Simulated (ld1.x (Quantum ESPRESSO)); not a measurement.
# americium: PAW pseudisation with PBE, scalar-relativistic reference atom.

* Element: Am (Z = 95)
* Generator: ld1.x (Quantum ESPRESSO) 7.5
* Type: PAW
* Functional: PBE
* Relativity: scalar-relativistic
* Frozen core: [Xe] 4f14 5d10
* Valence charge: 17
* Reference configuration: 5f7 6s2 6p6 6d0 7s1.5 7p0.5
* Partial waves: 6s (bound): rcut 1.75, rcutus 1.90 bohr; 7s (bound): rcut 1.75, rcutus 1.90 bohr; 6p (bound): rcut 2.45, rcutus 2.90 bohr; 7p (bound): rcut 2.45, rcutus 2.90 bohr; 6d (bound, empty): rcut 2.10, rcutus 2.55 bohr; 6d channel at 1.25 Ry: rcut 2.10, rcutus 2.55 bohr; 5f (bound): rcut 0.30, rcutus 0.35 bohr; 5f channel at 0.95 Ry: rcut 0.30, rcutus 0.35 bohr
* Local potential: all-electron potential smoothed inside 0.35 bohr (lloc = -1)
* Core correction: Bessel-smoothed model core, default radius (core density twice the valence density)
* Augmentation charge: PSQ, radius 0.35 bohr

**Question.** Does this generation succeed?

**Answer.** No. ld1.x (Quantum ESPRESSO) 7.5 stopped with "compute_chi: chi too large beyond r_c": the function χ = (ε − T − V_loc)φ does not vanish beyond the cutoff radius. The 5f radius of 0.35 bohr lies inside the outermost node of the all-electron wave at 0.41 bohr.

Timing: the calculation behind this lasted 0.15 s of wall time on one thread (processor not recorded).
